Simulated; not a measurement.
The gradient vanishes at this geometry of [B5]− (point group D∞h).

```xyz
5

B     -0.0006     0.0000    -3.1745
B     -0.0002     0.0000    -1.5130
B      0.0014     0.0000     0.0000
B     -0.0002     0.0000     1.5130
B     -0.0006     0.0000     3.1745
```
Charge -1, spin multiplicity 1.

### Question
A frequency calculation with B3LYP (VWN5)-D3(BJ)/def2-TZVPD, restricted as run follows. What does it show?

### Answer
Minimum. Vibrational wavenumbers (cm⁻¹): 63, 63, 157, 157, 182, 182, 510, 826, 1230, 1682. The finite-difference Hessian keeps the D3 coordination weights fixed. Another start of this set ends 78.0 kcal/mol lower at this level (planar, 7 bonds (2 B with 2 neighbours, 2 B with 3 neighbours, 1 B with 4 neighbours); C2v). The multiplicity was held at 1; other spin states were not compared, and one may lie lower.
